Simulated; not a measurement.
Ca+, 19 electrons, occupied as [Ne] 3s2 3p5 4s1 4f1 (not the ground configuration). Method: scalar-relativistic Kohn-Sham, exchange-only PBE, spin-unpolarised, spherical densities, finite nucleus; Fermi nuclear charge, rms radius 3.4776 fm; computed with a radial shooting solver on a logarithmic mesh with Libxc functionals.

Unscreened Slater integrals over Kohn-Sham orbitals (cm^-1). Empty in this configuration: 3d.

integral    value
F0(4f,4f)   23153
F2(4f,4f)   12218
F4(4f,4f)  7968.3
F6(4f,4f)  5829.6
F0(4f,4s)   29445
G3(4f,4s)  3222.4
F0(4f,3p)   29900
F2(4f,3p)  1680.3
G2(4f,3p)  179.02
G4(4f,3p)  114.87
F0(4f,3s)   29904
G3(4f,3s)  90.163
F0(4f,3d)   29862
F2(4f,3d)  2683.5
F4(4f,3d)  789.28
G1(4f,3d)  863.87
G3(4f,3d)  491.14
G5(4f,3d)  335.39
F0(4s,4s)   63022
F0(4s,3p)   79752
G1(4s,3p)  6359.9
F0(4s,3s)   80437
G0(4s,3s)  4446.2
F0(4s,3d)   77111
G2(4s,3d)   12366
F0(3p,3p)  162610
F2(3p,3p)   81992
F0(3p,3s)  168470
G1(3p,3s)  112190
F0(3p,3d)  144060
F2(3p,3d)   68529
G1(3p,3d)   85679
G3(3p,3d)   51675
F0(3s,3s)  175030
F0(3s,3d)  148540
G2(3s,3d)   64810
F0(3d,3d)  130230
F2(3d,3d)   61096
F4(3d,3d)   38187

Derived for the open shells (J is the average intra-shell exchange parameter used in DFT+U). 3p: J = F2/5 = 16400 cm^-1. 4f: F4/F2 = 0.652, F6/F2 = 0.477, J = (286 F2 + 195 F4 + 250 F6)/6435 = 1011 cm^-1.

Time and hardware: the run behind this needed 0.12 s on one thread (processor not recorded).
